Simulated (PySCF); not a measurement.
Mapped SMILES: `[CH3:1][C@H:2]([SiH3:3])[SiH2:4]/[C:5]([C:6]#[N:7])=[CH:8]\[F:9]`. Hydrogens are named by the atom that carries them. Ha(Si4) is pro-R; Hb(Si4) is pro-S.

Theory: shielding tensors at PBE0/pcSseg-1 (GIAO), geometry: GFN2-xTB, in PySCF 2.14.0 with density-fitted response routines (no relativistic terms, single conformer, isolated molecule, fast rotation and ring inversion assumed for equivalent nuclei).

δ = σ(ref) − σ, references computed at the same level: $^{13}$C vs TMS.

**Question.** Do the $^{13}$C shifts follow the atomic charges (in e)? Tabulate both.

**Answer.** 
| atoms | hybridisation | δ (ppm) | σ para (ppm) | Hirshfeld | IAO | Mulliken | ESP-fitted |
| --- | --- | --- | --- | --- | --- | --- | --- |
| C8 | sp2 | 180.8 | -236 | +0.09 | +0.21 | +0.36 | +0.16 |
| C6 | sp | 120.0 | -192 | +0.07 | +0.14 | +0.13 | +0.40 |
| C5 | sp2 | 98.1 | -176 | -0.10 | -0.37 | -0.56 | -0.38 |
| C1 | sp3 | 13.9 | -73 | -0.12 | -0.41 | -0.25 | -0.45 |
| C2 | sp3 | 0.1 | -71 | -0.19 | -0.64 | -0.85 | -0.15 |

Correlation coefficients of δ with charge over these carbons: Hirshfeld +0.90, IAO +0.90, Mulliken +0.80, ESP-fitted +0.63; with the paramagnetic shielding -0.99. With so few points, grouped by hybridisation, these coefficients are fragile. Charge is one influence among several: hybridisation and low-lying excitations act through the paramagnetic term.

Shifts are as computed. Against solution values, carbons near 30 ppm lie about +3 ppm off and those near 130 ppm about +5 ppm. Of 1211 compounds with measured shifts, 218 miss one by over three times the rms of a fit or turn the order of signals round; such compounds aren't used in these exercises.

Cost: the PBE0/pcSseg-1 NMR shielding run behind this (19 atoms in its input) took 28 s of wall time on one thread of AMD EPYC 9R45, with a peak memory of 1 GiB. The host was shared with other jobs, which can slow a run.
